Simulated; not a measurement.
boric acid (H$_{3}$BO$_{3}$), singlet, at a GFN2-xTB geometry; HF/def2-SV(P).

A correct input:

The input:
Input:
```yaml
crystal:
  periodic: [false, false, false]
  atoms:
    - {symbol: O, position_ang: [-1.14257544, -0.76938954, -0.03182750]}
    - {symbol: B, position_ang: [-0.00770897, -0.03931797, -0.00346985]}
    - {symbol: O, position_ang: [-0.11414081, 1.32224772, 0.13027114]}
    - {symbol: O, position_ang: [1.17041255, -0.70476858, -0.10979414]}
    - {symbol: H, position_ang: [-1.93446708, -0.23864193, 0.04760011]}
    - {symbol: H, position_ang: [0.69661442, 1.82756308, 0.14897985]}
    - {symbol: H, position_ang: [1.96682712, -0.17704808, -0.08842676]}
basis:
  gaussian:
    orbitals: def2-SV_P_.json
hamiltonian:
  xc: hf
```
The basis file holds def2-SV(P) in the JSON format of the Basis Set Exchange.

It converges to -250.95995 Eh.

Edit:
Input:
```diff
   gaussian:
-    orbitals: def2-SV_P_.json
+  orbitals: def2-SV_P_.json
 hamiltonian:
```

What does the program do after this edit?

The block under gaussian lost its indent. The program stops before any SCF cycle: `Error: YAML parse error: error: line 12 column 11: 'gaussian:' is empty; name the basis at 'orbitals', or remove the key`.

Edit:
Input:
```diff
-    - {symbol: H, position_ang: [1.96682712, -0.17704808, -0.08842676]}
+    - {symbol: H, position_ang: [1.40933692, -0.54645243, -0.10338393]}
 basis:
```

Predict the outcome of the edited job.

Two atoms were placed far too close. The run ends without an error, but with the wrong result: -246.74330 Eh against -250.95995 Eh for the correct input (4.22 Eh).

Edit:
```diff
 crystal:
-  periodic: [false, false, false]
+  periodic: [true, true, true]
   atoms:
```

Predict the outcome of the edited job.

periodic was left true beside a Gaussian basis. The program stops before any SCF cycle: `Error: YAML parse error: error: line 2 column 3: crystal: missing field 'lattice' (a structure is typed as 'lattice' and 'atoms', a molecule's as 'atoms' in Å alone, or read from a run's directory, 'checkpoint')`.

Edit:
```diff
   xc: hf
+magnetization: {spin_polarized: true, initial_magnetization: 1}
```

Predict the outcome of the edited job.

initial_magnetization was given the multiplicity, not the unpaired electrons. The program stops before any SCF cycle: `Error: a molecule whose nuclei and cores have a total charge of 32 cannot have a net charge of 0 together with 1 unpaired electrons`.
